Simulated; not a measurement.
Species: Hs3+. Configuration: [Rn] 5f14 6d4 7d1 (not the ground configuration).

All-electron calculation, Dirac Kohn-Sham, PBE, spin-unpolarised, spherical densities, finite nucleus; open shells fill j = l - 1/2 first; Fermi nuclear charge, rms radius 5.97 fm (estimated from 0.836 A^(1/3) + 0.57 fm). Program: a radial shooting solver on a logarithmic mesh with Libxc functionals.

Energy parts (eV):
| part | energy |
|---|---|
| total | -1166241.28 |
| kinetic | 1601162.72 |
| electron-nucleus | -3167369.77 |
| Hartree | 417697.09 |
| exchange-correlation | -17731.32 |

Orbitals (lengths in bohr, moments of r in powers of bohr; r(90%) holds 90 % of the orbital's charge):
orbital  occ.  eigenvalue (eV)  r(90%)      <r>       <r^4>      <r^2>
1s1/2       2        -173508.0  0.0199  0.01052   7.873e-08  0.0001601
2s1/2       2        -34657.02  0.0695  0.04319   9.692e-06   0.002289
2p1/2       2        -33708.23  0.0589  0.03386   5.157e-06   0.001497
2p3/2       4        -24876.28  0.0759  0.04655  0.00001385   0.002647
3s1/2       2        -9207.970   0.169   0.1139   0.0003470    0.01503
3p1/2       2        -8749.243   0.161   0.1056   0.0002824    0.01319
3p3/2       4        -6632.046   0.193   0.1282   0.0005761    0.01917
3d3/2       4        -5912.214   0.171   0.1095   0.0003495    0.01409
3d5/2       6        -5533.936   0.179   0.1158   0.0004208    0.01562
4s1/2       2        -2593.451   0.351   0.2447    0.006579    0.06781
4p1/2       2        -2371.996   0.349   0.2404    0.006393    0.06607
4p3/2       4        -1777.928   0.407   0.2822     0.01185    0.09053
4d3/2       4        -1431.860   0.405   0.2741     0.01140    0.08657
4d5/2       6        -1332.244   0.420   0.2855     0.01329    0.09368
4f5/2       6        -877.0369   0.405   0.2655     0.01128    0.08149
4f7/2       8        -848.1980   0.412   0.2708     0.01212    0.08465
5s1/2       2        -668.1330   0.688   0.4882     0.09905     0.2669
5p1/2       2        -571.5042   0.707   0.4981      0.1099     0.2790
5p3/2       4        -406.9330   0.826   0.5824      0.2049     0.3808
5d3/2       4        -265.9373   0.899   0.6224      0.2851     0.4394
5d5/2       6        -242.1790   0.938   0.6490      0.3373     0.4775
5f5/2       6         -79.6328    1.21   0.7915      0.9461     0.7353
5f7/2       8         -75.1321    1.24   0.8117       1.055     0.7740
6s1/2       2        -138.4919    1.45    1.027       1.948      1.175
6p1/2       2        -105.9151    1.58    1.108       2.727      1.375
6p3/2       4         -74.9799    1.92    1.342       5.879      2.013
6d3/2       4         -38.3596    2.55    1.734       18.17      3.412
6d5/2       0         -35.7875    2.69    1.827       22.35      3.785
7d3/2       1         -14.6556    6.06    4.297       585.2      20.51
7d5/2       0         -14.2053    6.24    4.427       657.4      21.77

The highest occupied level is 7d3/2 at -14.656 eV. The configuration is held as typed, so some empty levels lie below it. The density falls to 0.001 e/bohr^3 at r = 4.76 bohr.

The calculation behind this needed 0.17 s of wall time on one thread (processor not recorded).
